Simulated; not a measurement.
Species: C7H15, charge 0, multiplicity 2. It need not be the lowest isomer of its formula. SMILES: [CH2]C(C)C(C)(C)C
Coordinates optimised at B3LYP-D3(BJ)/def2-TZVP:
```xyz
22

C      1.6107    -0.9237    -0.8670
C      0.8858    -0.3524     0.3014
C      1.6782     0.8228     0.8864
C     -0.6183    -0.0042    -0.0166
C     -1.3279    -1.2712    -0.5117
C     -0.7199     1.0809    -1.0938
C     -1.3236     0.4738     1.2586
H      2.2731    -0.3088    -1.4618
H      1.4589    -1.9459    -1.1827
H      0.8274    -1.1323     1.0726
H      1.2139     1.2266     1.7852
H      1.7767     1.6334     0.1618
H      2.6850     0.4970     1.1512
H     -2.3908    -1.0755    -0.6686
H     -0.9107    -1.6214    -1.4561
H     -1.2417    -2.0805     0.2179
H     -0.2204     0.7701    -2.0132
H     -1.7670     1.2808    -1.3315
H     -0.2733     2.0204    -0.7653
H     -2.3920     0.6026     1.0717
H     -0.9363     1.4308     1.6083
H     -1.2123    -0.2535     2.0667
```
Charge 0, spin multiplicity 2.

Quantity: atomisation energy (electronic, to ground-state atoms), in eV. Cores are frozen in the correlated levels unless marked. Open shells are spin-unrestricted. No spin-orbit coupling. No relativistic terms. The coupled-cluster limit lacks core correlation, which all-electron functionals hold. CBS marks a two-point X^-3 extrapolation of the correlation energy; Hartree-Fock from the larger set. The bracket is a focal-point correction in the basis named.

```
level                                                     program  atomisation energy (eV)
-------------------------------------------------  --------------  -----------------------
BLYP/def2-TZVPD                                           unnamed                      ___
revPBE-D4/def2-TZVPD                              unnamed + dftd4                    89.85
r2SCAN-D3(BJ)/def2-TZVPD                          unnamed + dftd3                    90.35
r2SCAN-D4/def2-TZVPD                              unnamed + dftd4                    90.33
B3LYP/def2-TZVPD                                          unnamed                      ___
r2SCAN0-D4/def2-TZVPD                             unnamed + dftd4                    89.69
HSE06-D3(BJ)/def2-TZVPD                           unnamed + dftd3                    90.72
SCS-MP2/6-31G                                             unnamed                    79.01
RI-MP2/CBS(cc-pVTZ,cc-pVQZ)+[CCSD(T)-MP2]/cc-pVTZ         unnamed                    90.09
```

Task: Complete the blanks.

Result: 
- BLYP/def2-TZVPD, atomisation energy (eV): 88.29
- B3LYP/def2-TZVPD, atomisation energy (eV): 89.24
